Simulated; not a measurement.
All-electron atom: neutral nobelium in [Rn] 5f14 7s1 7p1 (not the ground configuration).

Method: scalar-relativistic Kohn-Sham, PBEsol, spin-unpolarised, spherical densities, finite nucleus; Fermi nuclear charge, rms radius 5.9 fm (estimated from 0.836 A^(1/3) + 0.57 fm); computed with a radial shooting solver on a logarithmic mesh with Libxc functionals.

Energy parts (eV):
total: -994118.07
kinetic: 1228311.11
electron-nucleus: -2571782.27
Hartree: 364679.78
exchange-correlation: -15326.68

Orbitals (lengths in bohr, moments of r in powers of bohr; <r^-3> diverges for s and p1/2; r(max) is where P^2 peaks):
orbital  occ.  eigenvalue (eV)  <r^-3>   <1/r>    r(max)      <r^2>
1s          2        -149893.6       -   149.8  0.006636  0.0001928
2s          2        -29205.88       -   35.38   0.04085   0.002839
2p          6        -23255.13   74690   27.62   0.03613   0.002707
3s          2        -7606.724       -   12.88    0.1166    0.01825
3p          6        -5992.413   18880   10.75    0.1221    0.02052
3d         10        -4809.385    1885   9.832    0.1004    0.01727
4s          2        -2047.101       -   5.650    0.2585    0.08247
4p          6        -1522.144    5239   4.813    0.2816    0.09945
4d         10        -1071.373   486.2   4.336    0.2840     0.1074
4f         14        -621.2598   112.7   3.996    0.2420     0.1006
5s          2        -474.0098       -   2.630    0.5235     0.3326
5p          6        -304.4040    1378   2.219    0.5883     0.4331
5d         10        -148.5823   107.8   1.865    0.6544     0.5825
6s          2         -65.8643       -   1.104     1.096      1.628
6p          6         -27.8087   195.1  0.8283     1.352      2.756
5f         14          -7.9272   13.15   1.280    0.7850      1.391
7s          1          -5.3680       -  0.3438     3.017      15.09
7p          1          -1.6503   8.766  0.2120     4.805      38.39

The highest occupied level is 7p at -1.650 eV. Summed over all electrons, <r^2> = 105.4 bohr^2, which gives a Langevin (diamagnetic) susceptibility term of -83.5 x 10^-6 cm^3/mol. The electron density at the nucleus is 1.634e+07 e/bohr^3 (large components only). The density falls to 0.001 e/bohr^3 at r = 5.14 bohr.

Timing: the run behind this took 0.2 s on one thread (processor not recorded).
